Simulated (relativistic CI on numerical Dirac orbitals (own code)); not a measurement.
**Electric-dipole lines of At²¹⁺**

Computed by Dirac-Coulomb-Breit CI, separate exchange-only KLI orbitals for each configuration, model QED, unscaled Slater integrals (own radial code, finite nucleus).

CI space (outside the closed core [Kr] 4d10): 4f14 5s2 5p2, 4f14 5s 5p3, 4f14 5s2 5p 5d, 4f14 5s 5p2 5d, 4f14 5s2 5p 5f, 4f13 5s2 5p3, 4f14 5s 5p2 5f, 4f14 5s2 5p 5g, 4f14 5p3 5d, 4f14 5s2 5p 6s, 4f14 5s 5p 5d2, 4f14 5s 5p2 5g, 4f14 5s2 5d 5f, 4f13 5s2 5p2 5d, 4f14 5s2 5p 6p, 4f14 5p3 6s, 4f14 5s 5p2 6s, 4f14 5s2 5p 6d, 4f14 5s 5p 5d 6s, 4f14 5s2 5f 6s, 4f14 5p4, 4f13 5p5, 4f14 5s2 5d2, 4f14 5s 5d3, 4f14 5s 5d2 5f, 4f14 5p2 5d2, 4f14 5p 5d3, 4f14 5p 5d2 5f, 4f13 5p3 5d2, 4f14 5s2 5f2, 4f14 5s 5d 5f2, 4f14 5s 5f3, 4f14 5s2 5d 6s, 4f14 5s 5d2 6s, 4f14 5s 5d 5f 6s, 4f14 5p2 5f2, 4f14 5p 5d 5f2, 4f14 5p 5f3, 4f13 5p3 5f2, 4f14 5s2 5g2, 4f14 5s 5d 5g2, 4f14 5s 5f 5g2, 4f14 5p3 5f, 4f13 5p4 5f, 4f14 5s2 6s2, 4f14 5s 5d 6s2, 4f14 5s 5f 6s2. Double excitations out of closed p, d and f shells are left out; levels of such configurations are missing from the list, as are those of other unlisted configurations, and high levels can miss mixing partners. These lack a partner that the ground configuration has and come out too high: 4f13 5s2 5p2 5d, 4f14 5s 5p2 5g, 4f14 5s2 5p 5g, 4f14 5s2 5p 6s, 4f14 5s2 5p 6p.

```
λ vac (nm)                      Lower                        Upper   A (s⁻¹)        gf  Branching (%)
    9.6754     4f13 5s2 5p3 3G_5 [18]  4f13 5s2 5p2 5d 5G°_6 [209]  4.18e+11  7.63e+00           94.9
    9.8076      4f14 5s 5p3 3P°_2 [6]     4f14 5s 5p2 5d 3D_2 [78]  5.60e+11  4.04e+00           94.8
    9.8107      4f14 5s2 5p2 3P_0 [1]    4f14 5s2 5p 5d 3D°_1 [11]  6.63e+11  2.87e+00           99.3
    9.8205     4f14 5s 5p3 3D°_3 [10]    4f14 5s 5p2 5d 3F_4 [139]  4.26e+11  5.54e+00           98.6
    9.9073      4f14 5s2 5p2 1D_2 [3]    4f14 5s2 5p 5d 3F°_3 [30]  5.45e+11  5.61e+00           99.1
    9.9146      4f14 5s 5p3 3D°_1 [7]     4f14 5s 5p2 5d 3F_2 [86]  4.93e+11  3.63e+00           90.7
    9.9663      4f14 5s 5p3 3P°_2 [6]     4f14 5s 5p2 5d 5P_3 [73]  4.09e+11  4.26e+00           90.7
    10.001      4f14 5s2 5p2 1D_2 [3]    4f14 5s2 5p 5d 3D°_2 [27]  3.31e+11  2.48e+00           55.5
    10.031  4f14 5s2 5p 5d 3D°_1 [11]      4f14 5s2 5d2 3F_2 [140]  8.08e+11  6.10e+00           66.9
    10.850   4f14 5s2 5p 5d 3F°_2 [8]    4f14 5s2 5p 5f 3G_3 [114]  3.49e+11  4.31e+00           59.6
    11.180  4f14 5s2 5p 5d 3D°_2 [27]    4f14 5s2 5p 5f 3F_3 [256]  7.29e+11  9.56e+00           66.1
    11.357  4f14 5s2 5p 5d 3F°_3 [30]    4f14 5s2 5p 5f 3G_4 [253]  7.54e+11  1.31e+01           83.2
    11.680  4f14 5s2 5p 5d 3F°_4 [31]    4f14 5s2 5p 5f 3G_5 [228]  5.09e+11  1.14e+01          100.0
    11.842  4f14 5s2 5p 5d 1F°_3 [35]    4f14 5s2 5p 5f 1G_4 [305]  9.35e+11  1.77e+01           89.5
    12.319  4f14 5s2 5p 5d 3F°_3 [14]    4f14 5s2 5p 5f 3G_4 [117]  3.69e+11  7.55e+00           95.2
    12.575      4f14 5s2 5p2 3P_2 [4]       4f14 5s 5p3 3P°_2 [36]  4.18e+11  4.95e+00           97.6
    12.621      4f14 5s2 5p2 3P_2 [4]    4f14 5s2 5p 5d 1F°_3 [35]  4.49e+11  7.51e+00           93.8
    12.707      4f14 5s2 5p2 1D_2 [3]       4f14 5s 5p3 1D°_2 [16]  2.89e+11  3.50e+00           86.0
    12.980      4f14 5s2 5p2 3P_1 [2]    4f14 5s2 5p 5d 3P°_2 [13]  2.41e+11  3.05e+00           99.6
    13.223      4f14 5s2 5p2 1D_2 [3]    4f14 5s2 5p 5d 3F°_3 [14]  1.77e+11  3.24e+00           98.5
```

Terms are leading LS components. Brackets give the number of a level in order of energy, since labels repeat. The list gives strong lines, with weight on those to low levels, without lines whose two gauges differ by over a factor of 2.5, among the lowest 400 of 8428 levels, so that lines to higher ones, which can be the strongest, are missing. Levels whose partners in the same complex of configurations lie outside the list can be far off, and so can their lines. Rates are taken at the computed energies, electric ones in the length gauge.

At this charge energies of transitions that change n are usually good to better than 1 %, and those within a shell (Δn = 0) to a few per cent.

LS names give the leading component of a level, which can be under half, so a name can repeat, a term be missing and a line seem to break the LS rules.

Run time: the calculation behind this took 15 s on one thread of Intel Xeon Platinum 8488C (Sapphire Rapids). The host was shared, so the time is rough.
